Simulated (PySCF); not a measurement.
Stationary points of HAcO

All numbers come from PBE0/[Ac Stuttgart RSC 1997 with ECP60, O def2-TZVP, H def2-TZVP], scalar-relativistic core potentials, density fitting, no spin–orbit coupling, PySCF.

Relaxations began from a few typed shapes. The search is not exhaustive: other isomers or separated fragments can lie lower, and high-lying points may rest on an excited occupation.

**Question.** Order these stationary points by electronic energy, lowest first, in kJ/mol from the lowest minimum.
A. singlet C∞v: Ac–H 2.423 Å, Ac–O 1.937 Å; H–Ac–O 180.0°
B. singlet Cs: Ac–H 2.231 Å, Ac–O 1.941 Å; H–Ac–O 108.9°

**Answer.** B (0.0), A (57.9).

**Question.** Which of them are minima?

**Answer.** By energy in kJ/mol, 0.0: minimum; 57.9: saddle point, 2 imaginary modes.

Formally Ac is in oxidation state +3, with 0 electrons left for the f, d and s shells; the Mulliken f population is 0.37.

For the lowest minimum: no spin–orbit coupling is included, which matters more the heavier the element.

Of two timed runs behind this (inputs of 3 atoms), the shorter took 29 s of wall time and the longer 48 s, on 4 threads (processor not recorded).
